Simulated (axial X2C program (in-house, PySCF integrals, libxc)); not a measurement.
Potential curves of SgH, spin-free

Calculated with an in-house relativistic program for diatomic molecules. Spin-free means the one-electron spin-free X2C Hamiltonian. Basis: Sg dyall-cv3z [15s16p12d9f4g], H dyall-v3z [6s2p1d] (cores contracted in-house); Gaussian nuclei, density fitting, unrestricted open shells. Masses: Sg 269 u (mass number), H 1.008 u.

State: M_S = 5/2, Λ = 0 (beyond evenly filled blocks: σα, π+α, π-α, δ+α, δ-α). Energies in eV from the fragments at the same level (Sg + H). Fits are polynomials in 1 − R0/R over 0.85 to 1.23 times the lowest point R0.

```csv
R (Å),CCSD,MP2
1.5779,-2.0462,-1.9729
1.6300,-2.2115,-2.1277
1.6820,-2.3123,-2.2181
1.7340,-2.3608,-2.2564
1.7947,-2.3642,-2.2480
1.8554,-2.3227,-2.1945
1.9334,-2.2198,-2.0757
```

Correlated methods: 7 electrons correlated (number of frozen shells: Sg 6 s, 5 p, 3 d, 2 f; H none), 275 virtual spin orbitals or spinors in MP2.

The state is one determinant whose occupation by symmetry is held fixed; it was picked as the lowest of a PBE0 search that is not exhaustive. Dissociation energies refer to the lowest single-determinant-based atoms at the same level and basis. CCSD ran in a truncated set of natural virtual spinors with an MP2 remainder; without triples it tends to underbind. Other states lie close and PBE0, whose exact exchange favours high spin, may order them wrongly; the determinant shown need not be the ground state. The nearest other spin-free determinant of the search, M_S = 3/2, Λ = 2, lies 0.12 eV up at the distance of the search. With the outer-core shells frozen, correlated bond lengths of heavy atoms tend to come out a few hundredths of an ångström too long. With spin–orbit coupling the lowest determinant has another configuration, so this spin-free state is a model. Coupled cluster ran on the points near the minimum only. MP2 and coupled cluster on one determinant become unreliable at the stretched end.

(1) Fit the CCSD curve near its minimum: give the equilibrium distance, the harmonic wavenumber and the well depth.

(2) What are Re, ωe and De at the MP2 level?

Results:

(1) At CCSD, spin-free: Re = 1.768 Å, ωe ≈ 1920 cm⁻¹, De = 2.37 eV to Sg + H; Be follows as 5.37 cm⁻¹.

(2) At MP2, spin-free: Re = 1.754 Å, ωe ≈ 1980 cm⁻¹, De = 2.26 eV to Sg + H; Be follows as 5.46 cm⁻¹.

Timing: of two timed runs behind this (inputs of 2 atoms), the shorter took 9.1 s of wall time and the longer 16 s, on one thread of Arm Neoverse V2. The hosts were shared with other jobs.
